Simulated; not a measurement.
Someone proposes this structure and relaxes it. BH3N (intended: SMILES B[NH]), every atom displaced at random, sigma 0.40 A.

```xyz
5

B      0.4947     0.3033     0.1687
N      1.2275    -0.4461     0.1926
H     -1.7464    -1.1702    -0.3025
H     -1.2267     1.0350     0.0024
H      1.2509     0.2781    -0.0612
```
Charge 0, spin multiplicity 2.

Q: Where does a relaxation with PBE/def2-TZVP, unrestricted as run take it?

A: After 21 energy evaluations the energy has fallen by 1433.7 kJ/mol and it ends as separated BH2N + H (closest contact H3···H4 3.7 Å). Against the start: No longer counted as bonds: B1–H5 (0.79 → 2.24 Å). Newly counted as bonds: B1–H4 (1.88 → 1.18 Å). The end point (Cs): very flat minimum (lowest mode 16 cm⁻¹; its symmetry is not resolved).

Final geometry:
```xyz
5

B      0.0829     0.7581     0.0716
N      1.2257     0.2700     0.0932
H     -2.4545    -2.1265    -0.3265
H     -0.9980     1.2228     0.0514
H      2.1440    -0.1242     0.1103
```

Another start of this set ends 151.8 kJ/mol lower at this level ([BH]N; Cs). At the end point <S²> = 0.75. Which piece holds the spin is not read from the run. Distances between the pieces and their soft modes are only loosely converged. Bonds are judged by distance (1.2 times the sum of covalent radii, 1.32 for bridging hydrogen, 1.5 where pieces are held stiffly; atoms across a flat four-ring of two O, N, S or halogen bridges, and doubly bridged s-block atoms, are not joined).
